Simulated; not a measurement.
Ac1.5+, 87.5 electrons, occupied as [Rn] 7s(up 0.75, down 0.75) (fractional occupations, a model configuration).

Calculated with a radial shooting solver on a logarithmic mesh with Libxc functionals: scalar-relativistic Kohn-Sham, PBE, spin-polarised, spherical densities, point nucleus.

Energy parts (eV):
| part | energy |
|---|---|
| total | -699427.72 |
| kinetic | 812733.27 |
| electron-nucleus | -1761332.49 |
| Hartree | 261266.60 |
| exchange-correlation | -12095.11 |

Orbitals (lengths in bohr, moments of r in powers of bohr; r(max) is where P^2 peaks; r(90%) holds 90 % of the orbital's charge):
| orbital | occ. | eigenvalue (eV) | r(90%) | r(max) | <1/r> | <r^2> |
|---|---|---|---|---|---|---|
| 1s | 2 | -107135.3 | 0.0264 | 0.008602 | 116.0 | 0.0002867 |
| 2s | 2 | -19786.42 | 0.0938 | 0.05075 | 27.31 | 0.004304 |
| 2p | 6 | -16608.57 | 0.0909 | 0.04303 | 23.16 | 0.003791 |
| 3s | 2 | -4942.058 | 0.228 | 0.1434 | 10.09 | 0.02758 |
| 3p | 6 | -4052.556 | 0.238 | 0.1455 | 8.908 | 0.02926 |
| 3d | 10 | -3243.636 | 0.223 | 0.1188 | 8.296 | 0.02431 |
| 4s | 2 | -1235.969 | 0.483 | 0.3202 | 4.385 | 0.1286 |
| 4p | 6 | -945.1841 | 0.524 | 0.3409 | 3.884 | 0.1492 |
| 4d | 10 | -639.8493 | 0.559 | 0.3446 | 3.506 | 0.1639 |
| 4f | 14 | -311.3635 | 0.590 | 0.3020 | 3.154 | 0.1688 |
| 5s | 2 | -273.3592 | 1.01 | 0.6738 | 1.944 | 0.5695 |
| 5p | 6 | -185.6983 | 1.15 | 0.7486 | 1.679 | 0.7266 |
| 5d | 10 | -90.6831 | 1.40 | 0.8567 | 1.372 | 1.049 |
| 6s | 2 | -51.0323 | 2.26 | 1.461 | 0.8213 | 2.835 |
| 6p | 6 | -30.3403 | 2.80 | 1.743 | 0.6593 | 4.265 |
| 7s | 1.5 | -11.9205 | 5.41 | 3.470 | 0.3305 | 16.16 |

The highest occupied level is 7s at -11.921 eV. The density falls to 0.001 e/bohr^3 at r = 4.86 bohr.

Cost: the run behind this took 0.29 s on one thread (processor not recorded).
